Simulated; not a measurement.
The numbers below are computed, except where a source is named.
All-electron atom: Re IV in [Xe] 4f14 5d4.

Code: a radial shooting solver on a logarithmic mesh with Libxc functionals. Model: Dirac Kohn-Sham, revPBE, spin-unpolarised, spherical densities, point nucleus; open shells are shared between the two j in proportion to 2j + 1.

Energy parts (eV):
| part | energy |
|---|---|
| total | -454871.21 |
| kinetic | 514545.29 |
| electron-nucleus | -1135977.44 |
| Hartree | 175607.29 |
| exchange-correlation | -9046.35 |

Orbitals (lengths in bohr, moments of r in powers of bohr):
orbital  occ.  eigenvalue (eV)      <r>
1s1/2       2        -71595.09  0.01803
2s1/2       2        -12428.99  0.07557
2p1/2       2        -11891.79  0.06246
2p3/2       4        -10452.00  0.07054
3s1/2       2        -2900.313   0.1969
3p1/2       2        -2661.022   0.1870
3p3/2       4        -2348.329   0.2019
3d3/2       4        -1947.473   0.1765
3d5/2       6        -1879.609   0.1811
4s1/2       2        -628.9341   0.4404
4p1/2       2        -529.1635   0.4450
4p3/2       4        -456.2377   0.4784
4d3/2       4        -292.7011   0.4934
4d5/2       6        -279.2275   0.5047
5s1/2       2        -114.7080    1.034
5p1/2       2         -84.4618    1.130
4f5/2       6         -73.4202   0.5753
5p3/2       4         -73.3325    1.226
4f7/2       8         -70.9061   0.5840
5d3/2     1.6         -33.6086    1.651
5d5/2     2.4         -32.4961    1.696

The highest occupied level is 5d5/2 at -32.496 eV. For comparison, the ionisation energy in NIST's Atomic Spectra Database is 39 eV (theoretical). In exact Kohn-Sham theory the highest level is minus the ionisation energy, but local and semilocal functionals leave it too shallow, through self-interaction and a potential that decays too fast; potentials with the right tail come closer. The density falls to 0.001 e/bohr^3 at r = 3.43 bohr.

Run on one thread of a shared host, so times are rough (Arm Neoverse V2): 0.18 s of CPU time, 0.18 s wall, 16 iterations on 2501 mesh points.

Beside tabulated values, note that spin-unpolarised runs miss the spin-polarisation part of the exchange energy of open shells.
